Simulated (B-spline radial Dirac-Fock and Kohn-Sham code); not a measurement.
## X-ray scattering factor of Ir²⁹⁺

System: Ir²⁹⁺, [Kr] 4d10 4f2.

Calculated with a B-spline atomic structure program, using Dirac-Fock densities. f₀ is the Fourier transform of the spherical electron density, S the Waller-Hartree incoherent function, and s = sin θ/λ. The electron scattering factor follows from the Mott-Bethe formula f_e = 0.023934 Å⁻¹·(Z − f₀)/s².

| s (Å⁻¹) | f₀ | S | f_e (Å) |
| --- | --- | --- | --- |
| 0 | 48.000 | 0.000 | – |
| 0.04 | 47.944 | 0.044 | 434.643 |
| 0.05 | 47.912 | 0.069 | 278.474 |
| 0.06 | 47.874 | 0.100 | 193.640 |
| 0.08 | 47.776 | 0.177 | 109.288 |
| 0.1 | 47.651 | 0.276 | 70.244 |
| 0.13 | 47.412 | 0.463 | 41.903 |
| 0.17 | 47.002 | 0.783 | 24.843 |
| 0.22 | 46.347 | 1.289 | 15.158 |
| 0.28 | 45.368 | 2.033 | 9.657 |
| 0.36 | 43.773 | 3.218 | 6.136 |
| 0.47 | 41.151 | 5.097 | 3.884 |
| 0.6 | 37.645 | 7.499 | 2.616 |
| 0.77 | 32.870 | 10.642 | 1.781 |
| 0.99 | 27.185 | 14.417 | 1.216 |
| 1.27 | 21.651 | 18.671 | 0.821 |
| 1.63 | 17.303 | 23.337 | 0.538 |
| 2.1 | 14.111 | 28.046 | 0.341 |
| 2.7 | 10.960 | 32.186 | 0.217 |
| 3.47 | 7.670 | 35.799 | 0.138 |
| 4.46 | 5.441 | 39.009 | 0.086 |
| 5.74 | 4.272 | 41.799 | 0.053 |
| 7.38 | 3.190 | 44.014 | 0.032 |

f₀ starts at the number of electrons, 48, and has fallen to half at s ≈ 1.15 Å⁻¹. The sum of ⟨r²⟩ over the electrons is 4.765 bohr². For an ion f_e diverges as s goes to zero, because of the net charge.
